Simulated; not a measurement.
All-electron atom: neutral tennessine in [Rn] 5f14 6d10 7s2 7p5 (a chosen configuration; the ground configuration is not known).

Calculated with a radial shooting solver on a logarithmic mesh with Libxc functionals: Dirac Kohn-Sham, LDA (Slater exchange, Perdew-Wang correlation), spin-unpolarised, spherical densities, finite nucleus; open shells are shared between the two j in proportion to 2j + 1; Fermi nuclear charge, rms radius 6.13 fm (estimated from 0.836 A^(1/3) + 0.57 fm).

Energy parts (hartree):
total: -53500.3858
kinetic: 80706.6804
electron-nucleus: -152178.0450
Hartree: 18715.5593
exchange-correlation: -744.5806

Orbitals (lengths in bohr, moments of r in powers of bohr; <r^-3> diverges for s and p1/2):
orbital	occ.	eigenvalue (hartree)	<r^-3>	<r>	<1/r>	<r^4>
1s1/2	2	-7939.525	-	0.008997	209.3	4.676e-08
2s1/2	2	-1650.374	-	0.03682	57.15	5.399e-06
2p1/2	2	-1617.443	-	0.02802	58.81	2.689e-06
2p3/2	4	-1102.582	88040	0.04238	30.31	9.596e-06
3s1/2	2	-447.1937	-	0.09845	19.70	0.0001976
3p1/2	2	-429.1898	-	0.09032	19.99	0.0001554
3p3/2	4	-303.7224	24470	0.1159	12.43	0.0003870
3d3/2	4	-273.5802	4450	0.09852	12.33	0.0002302
3d5/2	6	-253.4552	2836	0.1053	11.32	0.0002868
4s1/2	2	-130.9341	-	0.2114	8.306	0.003693
4p1/2	2	-121.6816	-	0.2061	8.304	0.003481
4p3/2	4	-85.38767	7323	0.2523	5.741	0.007571
4d3/2	4	-70.57726	1315	0.2431	5.577	0.007040
4d5/2	6	-65.02996	804.7	0.2550	5.215	0.008407
4f5/2	6	-45.65304	222.2	0.2337	5.010	0.006622
4f7/2	8	-43.99654	199.2	0.2392	4.876	0.007188
5s1/2	2	-35.81756	-	0.4148	3.847	0.05155
5p1/2	2	-31.50863	-	0.4188	3.769	0.05480
5p3/2	4	-20.72642	2171	0.5072	2.775	0.1169
5d3/2	4	-14.34844	358.1	0.5307	2.579	0.1477
5d5/2	6	-12.87761	214.2	0.5557	2.428	0.1772
5f5/2	6	-5.23831	46.61	0.6201	2.093	0.3152
5f7/2	8	-4.90149	41.11	0.6346	2.037	0.3461
6s1/2	2	-7.47459	-	0.8249	1.751	0.7933
6p1/2	2	-5.80003	-	0.8668	1.651	0.9902
6p3/2	4	-3.27710	480.7	1.081	1.231	2.421
6d3/2	4	-1.25972	58.20	1.308	1.001	5.828
6d5/2	6	-1.02844	32.97	1.396	0.9308	7.698
7s1/2	2	-0.88736	-	1.885	0.6981	23.33
7p1/2	1.66667	-0.46823	-	2.205	0.5910	47.63
7p3/2	3.33333	-0.18340	43.79	3.137	0.4017	212.1

The highest occupied level is 7p3/2 at -4.991 eV. The electron density at the nucleus is 5.524e+07 e/bohr^3.

Run on one thread of a shared host, so times are rough (AMD EPYC 7R43 64-Core Processor): 0.21 s of CPU time, 0.21 s wall, 14 iterations on 2440 mesh points.
